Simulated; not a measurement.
## Nudged elastic band run: AlF₂H₄OP

input.yaml

```yaml
crystal:
  periodic: [false, false, false]
  atoms:
    - { symbol: Al, position_ang: [0.157811, -0.007929, 0.260669] }
    - { symbol: F, position_ang: [-0.295336, -0.689067, 1.709567] }
    - { symbol: F, position_ang: [1.777242, 0.057277, -0.09283] }
    - { symbol: O, position_ang: [-0.950682, 0.171581, -1.006691] }
    - { symbol: H, position_ang: [-1.878431, -0.063369, -0.955621] }
    - { symbol: P, position_ang: [0.17036, 2.790134, 1.317085] }
    - { symbol: H, position_ang: [1.393114, 2.250455, 0.814174] }
    - { symbol: H, position_ang: [-0.618176, 2.309853, 0.219383] }
    - { symbol: H, position_ang: [-0.109804, 1.665365, 2.156563] }
basis:
  gaussian: { orbitals: def2-SVP }
hamiltonian:
  xc: pbe0
neb:
  order_check: false
  images: 5
  f_tol: 0.05
  max_iterations: 60
  final_atoms:
    - { symbol: Al, position_ang: [0.12444585, 0.42239425, 0.11233833] }
    - { symbol: F, position_ang: [-0.3005189, -0.24594287, 1.99362127] }
    - { symbol: F, position_ang: [1.52066834, -0.45758013, -0.14269849] }
    - { symbol: O, position_ang: [-1.29545099, 0.11392524, -0.76503201] }
    - { symbol: H, position_ang: [-1.47922287, -0.66188641, -1.29512714] }
    - { symbol: P, position_ang: [0.27901913, 2.5145429, 1.16436829] }
    - { symbol: H, position_ang: [1.56127548, 2.91037968, 0.69628897] }
    - { symbol: H, position_ang: [-0.51285148, 3.27180211, 0.26047952] }
    - { symbol: H, position_ang: [-0.25126657, 0.61666522, 2.39806027] }
  initial_path:
    images:
      - { positions_ang: [[0.157811, -0.007929, 0.260669], [-0.295336, -0.689067, 1.709567], [1.777242, 0.057277, -0.09283], [-0.950682, 0.171581, -1.006691], [-1.878431, -0.063369, -0.955621], [0.17036, 2.790134, 1.317085], [1.393114, 2.250455, 0.814174], [-0.618176, 2.309853, 0.219383], [-0.109804, 1.665365, 2.156563]] }
      - { positions_ang: [[0.12293835, -0.00064529, 0.16744297], [-0.2261698, -0.47231807, 1.81152021], [1.70859477, 0.05925542, -0.31515489], [-1.10804338, 0.11706275, -1.00909802], [-1.89501911, -0.32664274, -0.92448262], [0.13427859, 2.67322596, 1.16479491], [1.10547099, 2.31896456, 1.27636884], [-0.10639344, 2.61782075, 0.16334118], [-0.08955898, 1.49757665, 2.08756643]] }
      - { positions_ang: [[0.0880657, 0.00663843, 0.07421694], [-0.1570036, -0.25556915, 1.91347341], [1.63994754, 0.06123383, -0.53747978], [-1.26540476, 0.0625445, -1.01150505], [-1.91160722, -0.58991648, -0.89334425], [0.09819719, 2.55631793, 1.01250482], [0.81782798, 2.38747413, 1.73856368], [0.40538912, 2.92578851, 0.10729936], [-0.06931396, 1.32978831, 2.01856986]] }
      - { positions_ang: [[0.05319305, 0.01392214, -0.01900909], [-0.08783739, -0.03882022, 2.01542662], [1.57130031, 0.06321225, -0.75980467], [-1.42276614, 0.00802624, -1.01391207], [-1.92819533, -0.85319022, -0.86220587], [0.06211578, 2.43940989, 0.86021473], [0.53018497, 2.45598369, 2.20075851], [0.91717169, 3.23375626, 0.05125755], [-0.04906893, 1.16199996, 1.94957329]] }
      - { positions_ang: [[0.07694399, 0.15007951, 0.02477338], [-0.15873123, -0.10786111, 2.00815817], [1.55442299, -0.11038521, -0.55410261], [-1.38032776, 0.04332591, -0.93095205], [-1.77853784, -0.78942228, -1.00651296], [0.1344169, 2.46445423, 0.96159925], [0.87388181, 2.60744902, 1.69926867], [0.4404973, 3.24643821, 0.1209982], [-0.11646815, 0.98022171, 2.09906895]] }
      - { positions_ang: [[0.10069492, 0.28623688, 0.06855586], [-0.22962506, -0.17690199, 2.00088972], [1.53754567, -0.28398267, -0.34840055], [-1.33788937, 0.07862558, -0.84799203], [-1.62888036, -0.72565434, -1.15082005], [0.20671801, 2.48949857, 1.06298377], [1.21757865, 2.75891435, 1.19777882], [-0.03617709, 3.25912016, 0.19073886], [-0.18386736, 0.79844347, 2.24856461]] }
      - { positions_ang: [[0.12444585, 0.42239425, 0.11233833], [-0.3005189, -0.24594287, 1.99362127], [1.52066834, -0.45758013, -0.14269849], [-1.29545099, 0.11392524, -0.76503201], [-1.47922287, -0.66188641, -1.29512714], [0.27901913, 2.5145429, 1.16436829], [1.56127548, 2.91037968, 0.69628897], [-0.51285148, 3.27180211, 0.26047952], [-0.25126657, 0.61666522, 2.39806027]] }
```

Run as:

```bash
$ dft run input.yaml --threads 2 --pin off --max-ram 3072MiB --backend cpu --events-out ev --progress --plain --runs-dir out
```

Output, in part (warnings, iteration lines):

```
NEB end point (image 0): max|allowed force component| = 2.170e-2 eV/Å (the criterion of neb.relax_end_points is 1.000e-2)
NEB end point (image 6): max|allowed force component| = 2.150e-2 eV/Å (the criterion of neb.relax_end_points is 1.000e-2)
NEB iter   1: max|band force component| = 2.340e1 eV/Å  barrier→ = 9.8852 eV  barrier← = 9.0735 eV  Δτ_max = 0.2000 Å  (183 SCF iters)
NEB iter   2: max|band force component| = 8.640e0 eV/Å  barrier→ = 3.6662 eV  barrier← = 2.8544 eV  Δτ_max = 0.2000 Å  (167 SCF iters)
NEB iter   3: max|band force component| = 5.195e0 eV/Å  barrier→ = 1.7585 eV  barrier← = 0.9468 eV  Δτ_max = 0.2000 Å  (144 SCF iters)
NEB iter   4: max|band force component| = 1.633e0 eV/Å  barrier→ = 1.4736 eV  barrier← = 0.6619 eV  Δτ_max = 0.2000 Å  (141 SCF iters)
NEB iter   5: max|band force component| = 6.862e-1 eV/Å  barrier→ = 1.3680 eV  barrier← = 0.5562 eV  Δτ_max = 0.2000 Å  (142 SCF iters)
NEB iter   6: max|band force component| = 1.071e0 eV/Å  barrier→ = 1.3007 eV  barrier← = 0.4889 eV  Δτ_max = 0.1011 Å  (137 SCF iters)
NEB iter   7: max|band force component| = 8.264e-1 eV/Å  barrier→ = 1.2397 eV  barrier← = 0.4279 eV  Δτ_max = 0.1020 Å  (138 SCF iters)
NEB iter   8: max|band force component| = 6.360e-1 eV/Å  barrier→ = 1.1830 eV  barrier← = 0.3712 eV  Δτ_max = 0.1011 Å  (137 SCF iters)
NEB iter   9: max|band force component| = 3.008e-1 eV/Å  barrier→ = 1.0993 eV  barrier← = 0.2875 eV  CI = image 3  Δτ_max = 0.2000 Å  (138 SCF iters)
NEB iter  10: max|band force component| = 4.945e-1 eV/Å  barrier→ = 1.0362 eV  barrier← = 0.2244 eV  CI = image 3  Δτ_max = 0.0997 Å  (138 SCF iters)
NEB iter  11: max|band force component| = 5.547e-1 eV/Å  barrier→ = 1.0266 eV  barrier← = 0.2149 eV  CI = image 3  Δτ_max = 0.0504 Å  (141 SCF iters)
NEB iter  12: max|band force component| = 3.795e-1 eV/Å  barrier→ = 1.0156 eV  barrier← = 0.2038 eV  CI = image 3  Δτ_max = 0.0499 Å  (138 SCF iters)
NEB iter  13: max|band force component| = 2.743e-1 eV/Å  barrier→ = 1.0033 eV  barrier← = 0.1916 eV  CI = image 3  Δτ_max = 0.0250 Å  (140 SCF iters)
NEB iter  14: max|band force component| = 2.315e-1 eV/Å  barrier→ = 1.0020 eV  barrier← = 0.1903 eV  CI = image 3  Δτ_max = 0.0500 Å  (143 SCF iters)
NEB iter  15: max|band force component| = 1.505e-1 eV/Å  barrier→ = 1.0008 eV  barrier← = 0.1891 eV  CI = image 3  Δτ_max = 0.0998 Å  (141 SCF iters)
NEB iter  16: max|band force component| = 2.040e-1 eV/Å  barrier→ = 1.0046 eV  barrier← = 0.1928 eV  CI = image 3  Δτ_max = 0.0994 Å  (139 SCF iters)
NEB iter  17: max|band force component| = 2.931e-1 eV/Å  barrier→ = 1.0152 eV  barrier← = 0.2034 eV  CI = image 3  Δτ_max = 0.0993 Å  (139 SCF iters)
NEB iter  18: max|band force component| = 3.225e-1 eV/Å  barrier→ = 1.0146 eV  barrier← = 0.2028 eV  CI = image 3  Δτ_max = 0.0987 Å  (138 SCF iters)
NEB iter  19: max|band force component| = 3.586e-1 eV/Å  barrier→ = 1.0114 eV  barrier← = 0.1996 eV  CI = image 3  Δτ_max = 0.0991 Å  (139 SCF iters)
NEB iter  20: max|band force component| = 3.847e-1 eV/Å  barrier→ = 1.0110 eV  barrier← = 0.1992 eV  CI = image 3  Δτ_max = 0.0985 Å  (139 SCF iters)
NEB iter  21: max|band force component| = 3.360e-1 eV/Å  barrier→ = 1.0216 eV  barrier← = 0.2098 eV  CI = image 3  Δτ_max = 0.0992 Å  (145 SCF iters)
NEB iter  22: max|band force component| = 3.674e-1 eV/Å  barrier→ = 1.0293 eV  barrier← = 0.2175 eV  CI = image 3  Δτ_max = 0.0993 Å  (143 SCF iters)
NEB iter  23: max|band force component| = 3.953e-1 eV/Å  barrier→ = 1.0550 eV  barrier← = 0.2433 eV  CI = image 3  Δτ_max = 0.0985 Å  (135 SCF iters)
NEB iter  24: max|band force component| = 5.315e-1 eV/Å  barrier→ = 1.0422 eV  barrier← = 0.2304 eV  CI = image 3  Δτ_max = 0.0995 Å  (143 SCF iters)
NEB iter  25: max|band force component| = 5.951e-1 eV/Å  barrier→ = 1.0702 eV  barrier← = 0.2584 eV  CI = image 3  Δτ_max = 0.0990 Å  (139 SCF iters)
NEB iter  26: max|band force component| = 5.067e-1 eV/Å  barrier→ = 1.0757 eV  barrier← = 0.2639 eV  CI = image 3  Δτ_max = 0.1965 Å  (139 SCF iters)
NEB iter  27: max|band force component| = 5.603e-1 eV/Å  barrier→ = 1.0783 eV  barrier← = 0.2666 eV  CI = image 3  Δτ_max = 0.1972 Å  (139 SCF iters)
NEB iter  28: max|band force component| = 7.583e-1 eV/Å  barrier→ = 1.1479 eV  barrier← = 0.3361 eV  CI = image 3  Δτ_max = 0.1979 Å  (138 SCF iters)
NEB iter  29: max|band force component| = 9.271e-1 eV/Å  barrier→ = 1.2269 eV  barrier← = 0.4152 eV  CI = image 3  Δτ_max = 0.1998 Å  (138 SCF iters)
NEB iter  30: max|band force component| = 1.048e0 eV/Å  barrier→ = 1.3206 eV  barrier← = 0.5089 eV  CI = image 3  Δτ_max = 0.2000 Å  (138 SCF iters)
NEB iter  31: max|band force component| = 1.328e0 eV/Å  barrier→ = 1.3320 eV  barrier← = 0.5202 eV  CI = image 3  Δτ_max = 0.1003 Å  (138 SCF iters)
NEB iter  32: max|band force component| = 1.486e0 eV/Å  barrier→ = 1.3998 eV  barrier← = 0.5880 eV  CI = image 3  Δτ_max = 0.2000 Å  (140 SCF iters)
NEB iter  33: max|band force component| = 1.697e0 eV/Å  barrier→ = 1.5594 eV  barrier← = 0.7477 eV  CI = image 3  Δτ_max = 0.2000 Å  (138 SCF iters)
NEB iter  34: max|band force component| = 2.071e0 eV/Å  barrier→ = 1.8177 eV  barrier← = 1.0059 eV  CI = image 3  Δτ_max = 0.2000 Å  (139 SCF iters)
NEB iter  35: max|band force component| = 2.137e0 eV/Å  barrier→ = 2.0058 eV  barrier← = 1.1941 eV  CI = image 3  Δτ_max = 0.1987 Å  (138 SCF iters)
NEB iter  36: max|band force component| = 2.891e0 eV/Å  barrier→ = 2.3482 eV  barrier← = 1.5364 eV  CI = image 3  Δτ_max = 0.1974 Å  (138 SCF iters)
NEB iter  37: max|band force component| = 2.175e0 eV/Å  barrier→ = 2.0060 eV  barrier← = 1.1943 eV  CI = image 3  Δτ_max = 0.2000 Å  (137 SCF iters)
NEB iter  38: max|band force component| = 2.357e0 eV/Å  barrier→ = 2.0755 eV  barrier← = 1.2638 eV  CI = image 3  Δτ_max = 0.1963 Å  (144 SCF iters)
NEB iter  39: max|band force component| = 1.783e0 eV/Å  barrier→ = 1.8395 eV  barrier← = 1.0277 eV  CI = image 3  Δτ_max = 0.2000 Å  (145 SCF iters)
NEB iter  40: max|band force component| = 2.747e0 eV/Å  barrier→ = 2.2761 eV  barrier← = 1.4643 eV  CI = image 3  Δτ_max = 0.1990 Å  (138 SCF iters)
NEB iter  41: max|band force component| = 2.227e0 eV/Å  barrier→ = 1.9959 eV  barrier← = 1.1842 eV  CI = image 3  Δτ_max = 0.1900 Å  (144 SCF iters)
NEB iter  42: max|band force component| = 2.670e0 eV/Å  barrier→ = 2.1808 eV  barrier← = 1.3690 eV  CI = image 3  Δτ_max = 0.1992 Å  (140 SCF iters)
NEB iter  43: max|band force component| = 2.968e0 eV/Å  barrier→ = 2.3545 eV  barrier← = 1.5427 eV  CI = image 3  Δτ_max = 0.2000 Å  (141 SCF iters)
NEB iter  44: max|band force component| = 2.841e0 eV/Å  barrier→ = 2.1059 eV  barrier← = 1.2942 eV  CI = image 3  Δτ_max = 0.1934 Å  (134 SCF iters)
NEB iter  45: max|band force component| = 3.301e0 eV/Å  barrier→ = 2.4967 eV  barrier← = 1.6849 eV  CI = image 3  Δτ_max = 0.1997 Å  (131 SCF iters)
NEB iter  46: max|band force component| = 2.174e0 eV/Å  barrier→ = 2.0463 eV  barrier← = 1.2346 eV  CI = image 3  Δτ_max = 0.1992 Å  (134 SCF iters)
NEB iter  47: max|band force component| = 3.283e0 eV/Å  barrier→ = 2.5024 eV  barrier← = 1.6906 eV  CI = image 3  Δτ_max = 0.2000 Å  (135 SCF iters)
NEB iter  48: max|band force component| = 2.543e0 eV/Å  barrier→ = 2.2184 eV  barrier← = 1.4066 eV  CI = image 3  Δτ_max = 0.1963 Å  (130 SCF iters)
NEB iter  49: max|band force component| = 1.736e0 eV/Å  barrier→ = 1.7831 eV  barrier← = 0.9714 eV  CI = image 3  Δτ_max = 0.1934 Å  (134 SCF iters)
NEB iter  50: max|band force component| = 1.390e0 eV/Å  barrier→ = 1.5741 eV  barrier← = 0.7624 eV  CI = image 3  Δτ_max = 0.1982 Å  (133 SCF iters)
NEB iter  51: max|band force component| = 2.373e0 eV/Å  barrier→ = 1.9981 eV  barrier← = 1.1863 eV  CI = image 3  Δτ_max = 0.1975 Å  (133 SCF iters)
NEB iter  52: max|band force component| = 1.973e0 eV/Å  barrier→ = 1.8923 eV  barrier← = 1.0806 eV  CI = image 3  Δτ_max = 0.2000 Å  (139 SCF iters)
NEB iter  53: max|band force component| = 2.186e0 eV/Å  barrier→ = 1.9928 eV  barrier← = 1.1811 eV  CI = image 3  Δτ_max = 0.2000 Å  (130 SCF iters)
NEB iter  54: max|band force component| = 2.508e0 eV/Å  barrier→ = 2.1269 eV  barrier← = 1.3151 eV  CI = image 3  Δτ_max = 0.2000 Å  (135 SCF iters)
NEB iter  55: max|band force component| = 2.405e0 eV/Å  barrier→ = 2.1591 eV  barrier← = 1.3473 eV  CI = image 3  Δτ_max = 0.1981 Å  (131 SCF iters)
NEB iter  56: max|band force component| = 2.034e0 eV/Å  barrier→ = 1.9847 eV  barrier← = 1.1730 eV  CI = image 3  Δτ_max = 0.1952 Å  (131 SCF iters)
NEB iter  57: max|band force component| = 3.261e0 eV/Å  barrier→ = 2.6047 eV  barrier← = 1.7929 eV  CI = image 3  Δτ_max = 0.1992 Å  (134 SCF iters)
NEB iter  58: max|band force component| = 4.555e0 eV/Å  barrier→ = 3.0205 eV  barrier← = 2.2088 eV  CI = image 3  Δτ_max = 0.2000 Å  (137 SCF iters)
NEB iter  59: max|band force component| = 4.017e0 eV/Å  barrier→ = 2.8582 eV  barrier← = 2.0464 eV  CI = image 3  Δτ_max = 0.1943 Å  (146 SCF iters)
NEB iter  60: max|band force component| = 2.891e0 eV/Å  barrier→ = 2.3837 eV  barrier← = 1.5719 eV  CI = image 3  Δτ_max = 0.1889 Å  (129 SCF iters)
Error: NEB band did not converge after 60 iterations: max|band force component| = 2.89e0 eV/Å (threshold 5.0e-2); raise `neb.max_iterations` in a new run, which can start from the last band evaluated (`neb.initial_path`, with `crystal.atoms` and `neb.final_atoms` set to its first and last images), …
```

The run ended unconverged. The band didn't meet its force threshold, so its energies are provisional: the largest band force was still 2.89 eV/Å, and over the last iterations the top moved between 2.38 and 3.02 eV. Neighbouring images lie up to 3.7 Å apart, so the band is torn or far too coarse. Inner images lie below an end point, which means an intermediate or an end that isn't the lowest structure nearby. The orbitals stay closed-shell, which can raise the energy where a bond breaks towards radicals; this wasn't checked here.

Final band (atoms are numbered from 1 in the order of the input):

| image | path coordinate (Å) | energy (eV) | P6–H9 (Å) | Al1–P6 (Å) | F2–H9 (Å) |
| --- | --- | --- | --- | --- | --- |
| 0 | 0.00 | 0.00 | 1.43 | 2.99 | 2.40 |
| 1 | 3.43 | 0.00 | 1.43 | 2.99 | 3.33 |
| 2 | 6.87 | -0.45 | 1.42 | 2.52 | 3.27 |
| 3 | 10.30 | 2.38 | 2.77 | 2.42 | 0.93 |
| 4 | 14.04 | 0.90 | 2.62 | 2.35 | 0.95 |
| 5 | 17.78 | -0.34 | 4.15 | 2.32 | 2.41 |
| 6 | 21.53 | 0.81 | 2.32 | 2.35 | 0.95 |

Time of the run: 18 min on 2 threads of Arm Neoverse N1, on a shared host, peak memory 0.22 GiB.
